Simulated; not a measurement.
The actinium ion Ac4+, configuration [Hg] 6p5 (the NIST ground configuration). Calculated with a radial shooting solver on a logarithmic mesh with Libxc functionals: scalar-relativistic Kohn-Sham, SCAN, spin-polarised, spherical densities, finite nucleus; open shells are filled with parallel spins first (spin-orbit coupling, left out, can overturn this in heavy ions); meta-GGA in the generalised Kohn-Sham scheme; Fermi nuclear charge, rms radius 5.6697 fm.

X-ray form factor f0, the Fourier transform of the density (f0(0) = 85):

sin(theta)/lambda (1/angstrom),f0 (electrons)
0.05,84.158
0.1,81.804
0.15,78.376
0.2,74.400
0.25,70.324
0.3,66.427
0.4,59.519
0.5,53.651
0.6,48.536
0.8,40.172
1,33.852
1.25,27.740
1.5,22.940
2,16.777

Timing: the run behind this needed 0.3 s of wall time on one thread (processor not recorded).
